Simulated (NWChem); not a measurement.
```csv
,SMILES,formula,geometry optimised at
A,[GeH4],GeH4,PBE0/def2-SVP
B,[Tl][I],TlI,PBE0/def2-SVP
C,C#CCC,C4H6,PBE0/def2-SVP
D,[NH2][Ti]([Cl])([Cl])[Cl],TiNH2Cl3,PBE0/def2-SVP
```

### Question
Rank by dipole moment, lowest first, as NWChem gives it at r2SCAN/def2-SVP; def2 core potentials past Kr. Flexible species stand in one conformer each, which need not be the lowest.

### Answer
A (0.00 D), C (0.81 D), D (3.26 D), B (4.52 D)
